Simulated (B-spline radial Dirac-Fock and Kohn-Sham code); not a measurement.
What relativity does to the binding energies of Bk⁴⁸⁺

System: berkelium as Bk⁴⁸⁺ in the configuration [Kr] 4d10 4f3.

Both columns are ΔSCF binding energies of the configuration average from a radial B-spline solver: non-relativistic Hartree-Fock with a point nucleus, and Dirac-Fock with a finite nucleus and the Coulomb interaction alone, averaged over the two j levels with weights 2j+1.

```tsv
shell	Hartree-Fock (eV)	Dirac-Fock (eV)	shift (eV)	shift (%)
1s	114986.0	134696.3	+19710.27	+17.14
2s	22131.3	27645.3	+5513.93	+24.91
2p	21492.8	23421.3	+1928.45	+8.97
3s	7318.5	8791.4	+1472.95	+20.13
3p	7009.2	7593.6	+584.36	+8.34
3d	6442.3	6437.2	-5.10	-0.08
4s	3281.0	3763.0	+482.01	+14.69
4p	3133.3	3333.4	+200.08	+6.39
4d	2863.2	2878.9	+15.71	+0.55
4f	2537.3	2508.1	-29.21	-1.15
```

Relativity binds 1s, 2s, 2p, 3s, 3p, 4s, 4p, 4d more strongly, among those listed most of all 2s in relative terms, and 3d, 4f more weakly, because the contracted s and p shells screen the nucleus better.

Values without a named source are computed, but for edge energies of neutral atoms, which are taken from tables.
